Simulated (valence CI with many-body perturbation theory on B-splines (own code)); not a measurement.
# Valence orbitals of Cm23+

Calculated by valence CI with perturbative core correlation (CI+MBPT): five valence electrons over a frozen Dirac-Fock core [Xe] 4f14, a basis of 7 s, 7 p, 8 d, 6 f, 4 g, 1 h functions for each j, with the one-electron correlation potential Σ1, the two-electron term Σ2, the three-electron term Σ3, Breit, model QED; selected CI, second order for the rest, scaled by the run's own slope (own B-spline code, finite nucleus).

No measured spectrum was set against this ion. As an estimate, terms of the open shell hold to 2 to 4 % of their energy, and close levels can change places. Among the levels kept, up to 640 cm⁻¹ of a level comes from second order outside the variational space, and about a tenth of that is noise between levels of different J, which matters for small intervals. Excitations out of the core, of the other parity, are not computed and may begin above about 86.6 eV (a cautious bound); beyond it only levels of the ground parity were kept, without lifetimes.

These are the spectroscopic orbitals of the CI (the correlating ones are not listed), shaped by the core and the other valence electrons. h is the expectation value of the core's Dirac-Fock operator, without the valence repulsion; Σ1 is computed up to l = 3 at one energy for each symmetry, that of its lowest orbital but kept below the first core excitation, so for empty shells it is not the orbital's own correlation shift; Breit and QED include the response of the core.

| Orbital | h (hartree) | Σ1 (cm⁻¹) | Breit (cm⁻¹) | QED (cm⁻¹) | ⟨r⟩ (bohr) |
| --- | --- | --- | --- | --- | --- |
| 6s1/2 | -21.305 | -14064 | 2869 | 2445 | 1.062 |
| 7s1/2 | -13.844 | -5370 | 1499 | 1272 | 1.639 |
| 8s1/2 | -9.7503 | -2770 | 865 | 745 | 2.342 |
| 6p1/2 | -20.007 | -12913 | 4309 | 239 | 1.104 |
| 7p1/2 | -13.146 | -5286 | 2317 | 131 | 1.699 |
| 8p1/2 | -9.3297 | -2804 | 1348 | 78.3 | 2.421 |
| 6p3/2 | -18.673 | -9518 | 1955 | 346 | 1.191 |
| 7p3/2 | -12.438 | -4210 | 1096 | 195 | 1.800 |
| 8p3/2 | -8.9055 | -2309 | 769 | 119 | 2.541 |
| 5d3/2 | -27.705 | -18986 | 3746 | -568 | 0.7127 |
| 6d3/2 | -16.638 | -8053 | 1602 | -174 | 1.266 |
| 7d3/2 | -11.306 | -3952 | 876 | -91.4 | 1.923 |
| 5d5/2 | -27.142 | -17552 | 2037 | -294 | 0.7306 |
| 6d5/2 | -16.384 | -7934 | 947 | -70.7 | 1.287 |
| 7d5/2 | -11.166 | -3929 | 541 | -35.8 | 1.949 |
| 5f5/2 | -21.761 | -30764 | 357 | -420 | 0.8123 |
| 6f5/2 | -13.932 | -8786 | 265 | -164 | 1.429 |
| 5f7/2 | -21.632 | -27079 | -321 | -329 | 0.8198 |
| 6f7/2 | -13.864 | -8308 | -47.8 | -124 | 1.437 |
| 5g7/2 | -16.769 |  | -394 | -164 | 0.9451 |
| 5g9/2 | -16.762 |  | -568 | -149 | 0.9465 |

Among the shells of the start configuration 5d5, Σ1 is largest in size for 5d3/2, where it is 0.31 % of h.

Lowest root of each symmetry, sizes in configuration state functions:

| J | Parity | Roots | Reference | Variational | Second order | Change by selected CI (cm⁻¹) | Change by second order (cm⁻¹) |
| --- | --- | --- | --- | --- | --- | --- | --- |
| 1/2 | even | 11 | 61 | 31970 | 894328 | -18952 | -46 |
| 3/2 | even | 16 | 107 | 30895 | 1753797 | -17610 | -187 |
| 5/2 | even | 20 | 135 | 30374 | 2490279 | -17113 | -259 |
| 7/2 | even | 17 | 135 | 29212 | 2532605 | -16516 | -418 |
| 9/2 | even | 12 | 119 | 29206 | 2452695 | -16651 | -441 |
| 11/2 | even | 7 | 89 | 30173 | 2057161 | -15689 | -217 |
| 13/2 | even | 3 | 60 | 30157 | 1128101 | -14793 | -80 |
| 1/2 | odd | 18 | 80 | 31991 | 1002549 | -12899 | -168 |
| 3/2 | odd | 26 | 142 | 31770 | 1921080 | -11616 | -347 |
| 5/2 | odd | 33 | 173 | 29784 | 2782602 | -13140 | -504 |
| 7/2 | odd | 34 | 173 | 29188 | 2856382 | -12749 | -607 |
| 9/2 | odd | 31 | 145 | 28955 | 3057305 | -12196 | -741 |
| 11/2 | odd | 25 | 105 | 28568 | 3179335 | -12327 | -749 |
| 13/2 | odd | 17 | 64 | 29036 | 2283030 | -12486 | -633 |
| 15/2 | odd | 11 | 33 | 29677 | 1782881 | -12781 | -346 |
| 17/2 | odd | 6 | 12 | 30472 | 939099 | -12431 | -216 |
| 19/2 | odd | 2 | 3 | 26038 | 600366 | -12710 | -25 |

Timing: the calculation behind this took 31 min on one thread of Intel Xeon at 2.3 GHz. The host was shared, so the time is rough.
